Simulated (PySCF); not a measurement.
# Substituent chemical shifts

Parent skeleton `[BH:1]1[CH2:2][CH2:3][CH2:4][CH2:5][CH2:6]1`; one hydrogen on atom 2 is replaced by X. Hydrogens on one atom are averaged.

PySCF 2.14.0 with density-fitted response routines calculation with GIAO PBE0/pcSseg-1 shieldings and PBE0-D3(BJ)/def2-SVP structure; single conformer, non-relativistic, no solvent model, fast rotation and ring inversion assumed for equivalent nuclei.

Referencing at the same level of theory: BF3·OEt2 for 11B; 13C and 1H vs TMS.

Parent (X = H): B1 87.2, C2 30.6, C3 25.4, C4 29.7, C5 25.4, C6 30.6, H(B1) 7.58, H(C2) 1.43, H(C3) 1.55 ppm. Effects are Δδ = δ(X) − δ(H), positive for deshielding.

Task: Give Δδ (ppm) for X = OiPr, SSiH3, BCl2, tBu, CH2Cl, CHF2, vinyl, C2H5.

Result: 
```csv
X,SMILES,B1,C2,C3,C4,C5,C6,H(B1),H(C2),H(C3)
OiPr,CC(C)O[C@H]1BCCCC1,+0.9,+47.2,+8.4,-1.7,+0.8,-2.0,+0.37,+1.49,+0.17
SSiH3,[SiH3]S[C@@H]1BCCCC1,+0.8,+13.6,+11.0,+0.4,-0.7,+1.7,-0.01,+0.49,+0.25
BCl2,ClB(Cl)[C@@H]1BCCCC1,-1.3,+27.7,+2.4,-1.9,-0.8,+1.6,-0.03,+1.68,+0.28
tBu,CC(C)(C)[C@@H]1BCCCC1,-0.7,+22.9,+1.9,+0.2,-0.2,-0.2,+0.28,-1.14,+0.02
CH2Cl,ClC[C@H]1BCCCC1,-2.5,+18.2,+3.9,-0.9,-0.2,-1.6,-0.27,-0.72,+0.15
CHF2,FC(F)[C@@H]1BCCCC1,-1.5,+18.6,+0.1,-1.4,-0.4,-1.5,+0.04,-0.32,+0.01
vinyl,C=C[C@H]1BCCCC1,-0.3,+23.1,+7.0,-0.7,-0.6,-1.2,-0.26,-0.10,+0.04
C2H5,CC[C@H]1BCCCC1,+0.1,+15.1,+5.0,-0.1,+0.0,-0.9,-0.20,-1.21,-0.08
```

Task: Which position responds most, and to which substituents?

Result: C2: from +13.6 ppm with SSiH3 to +47.2 ppm with OiPr.

Time and hardware: 9 timed runs behind this (PBE0/pcSseg-1 NMR shielding; inputs of 17 to 29 atoms) took 15 to 88 s of wall time each (median 70 s), on one thread of various Arm Neoverse and Intel Xeon processors (where recorded). Some hosts were shared with other jobs, which can slow a run.
